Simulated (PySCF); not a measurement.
C3H3CuN2S (singlet state).
Bonds: Cu1–N2, Cu1–N8, N2–C3, C3–C4, N8–C9, C9–S10. Hydrogens: H5, H6, H7 on C4.

Computed, not measured: PBE0-D3(BJ)/def2-SVP geometry optimisation, gas phase in PySCF.

Problem. Give the optimised bond lengths and angles.

Solution. 
| bond | length (pm) |
| --- | --- |
| Cu1–N2 | 184.1 |
| Cu1–N8 | 180.5 |
| N2–C3 | 115.5 |
| C3–C4 | 144.6 |
| C4–H5, C4–H6, C4–H7 | 110.0 |
| N8–C9 | 118.7 |
| C9–S10 | 160.2 |

Bonds in one row agree within 1 pm and their mean is given. A selection of angles:
| angle | degrees |
| --- | --- |
| N2–Cu1–N8 | 179.6 |
| Cu1–N2–C3 | 179.9 |
| N2–C3–C4 | 179.9 |
| C3–C4–H5 | 109.9 |
| H5–C4–H6 | 109.1 |
| Cu1–N8–C9 | 179.0 |
| N8–C9–S10 | 179.9 |

The Cu–N distances run from 1.805 Å (Cu1–N8) to 1.841 Å (Cu1–N2), a spread of 0.036 Å. The 2 C–N bonds span 1.155 Å (N2–C3) to 1.187 Å (N8–C9), a spread of 0.032 Å. The 7 heavy atoms lie on one line within 0.05 Å.

Stationary, but not proved a minimum.

The run took 65 s wall on an Intel Xeon 6975P-C with one thread, shared host, and the process peaked at 0.51 GiB of memory. This is the geometry optimisation.
